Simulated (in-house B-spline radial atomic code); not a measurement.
Successive ionisation energies of darmstadtium; each step leads to the configuration of the next row (after the last: [Kr] 4d10 4f14 5s2 5p1). Dirac energy differences include first-order Breit, QED and recoil terms. NIST's values go from ground level to ground level; the uncertainty of those that are theory runs from under 0.1 % in few-electron ions to several per cent in heavy many-electron ones. Computed with an all-electron radial atomic-structure program (B-spline basis): Dirac-Hartree-Fock, average of the configuration, finite nuclei.

For ions that NIST doesn't list, the configuration is carried over from the isoelectronic series.

| ion | configuration | ionisation energy (eV) | tabulated value (eV) | tabulated kind | computed minus tabulated (eV) | highest orbital | largest mean radius (bohr) |
| --- | --- | --- | --- | --- | --- | --- | --- |
| Ds27+ | [Xe] 4f14 5d10 5f3 6s2 | 712.0 | - | - | - | 5f7/2 | 0.82683 |
| Ds28+ | [Xe] 4f14 5d10 5f2 6s2 | 748.2 | - | - | - | 6s1/2 | 0.81942 |
| Ds29+ | [Xe] 4f14 5d10 5f1 6s2 | 771.7 | - | - | - | 6s1/2 | 0.81219 |
| Ds30+ | [Xe] 4f14 5d10 5f1 6s1 | 801.0 | - | - | - | 6s1/2 | 0.80672 |
| Ds31+ | [Xe] 4f14 5d10 5f1 | 848.7 | - | - | - | 5f7/2 | 0.60791 |
| Ds32+ | [Xe] 4f14 5d10 | 1100.0 | 1087 | tabulated theory | 13.0 | 5d5/2 | 0.5665 |
| Ds33+ | [Xe] 4f14 5d9 | ? | ? | tabulated theory | ? | ? | ? |
| Ds34+ | [Xe] 4f14 5d8 | 1181.2 | 1165 | tabulated theory | 16.2 | 5d5/2 | 0.55886 |
| Ds35+ | [Xe] 4f14 5d7 | 1222.4 | 1208 | tabulated theory | 14.4 | 5d5/2 | 0.55532 |
| Ds36+ | [Xe] 4f14 5d6 | 1263.9 | 1250 | tabulated theory | 13.9 | 5d5/2 | 0.55184 |
| Ds37+ | [Xe] 4f14 5d5 | 1305.8 | 1290 | tabulated theory | 15.8 | 5d5/2 | 0.54841 |
| Ds38+ | [Xe] 4f14 5d4 | 1348.1 | 1369 | tabulated theory | -20.9 | 5d5/2 | 0.54504 |
| Ds39+ | [Xe] 4f14 5d3 | 1390.8 | 1412 | tabulated theory | -21.2 | 5d5/2 | 0.54173 |
| Ds40+ | [Xe] 4f14 5d2 | 1433.8 | 1457 | tabulated theory | -23.2 | 5d5/2 | 0.53846 |
| Ds41+ | [Xe] 4f14 5d1 | 1477.2 | 1500 | tabulated theory | -22.8 | 5d5/2 | 0.53525 |
| Ds42+ | [Xe] 4f14 | 1782.6 | - | - | - | 5p3/2 | 0.50776 |
| Ds43+ | [Kr] 4d10 4f14 5s2 5p5 | ? | - | - | - | ? | ? |
| Ds44+ | [Kr] 4d10 4f14 5s2 5p4 | ? | - | - | - | ? | ? |
| Ds45+ | [Kr] 4d10 4f14 5s2 5p3 | 1923.5 | - | - | - | 5p3/2 | 0.50006 |
| Ds46+ | [Kr] 4d10 4f14 5s2 5p2 | 1971.1 | - | - | - | 5p3/2 | 0.49767 |

Q: Fill in the row of Ds33+.

A: ionisation energy (eV): 1140.4; tabulated value (eV): 1125; computed minus tabulated (eV): 15.4; highest orbital: 5d5/2; largest mean radius (bohr): 0.56247.

Q: Fill in the row of Ds43+.

A: ionisation energy (eV): 1829.2; highest orbital: 5p3/2; largest mean radius (bohr): 0.50492.

Q: Fill in the row of Ds44+.

A: ionisation energy (eV): 1876.2; highest orbital: 5p3/2; largest mean radius (bohr): 0.50247.

Where a p, d or f electron is removed, the computed value is a mean over both j, so it misses the tabulated one by a part of the spin-orbit splitting; averaging over terms and missing correlation add to the gap, relatively most at low charge.

Cost: 21 timed runs behind this took 0.67 to 1.8 s of wall time each (median 1.2 s), on one thread (processor not recorded).
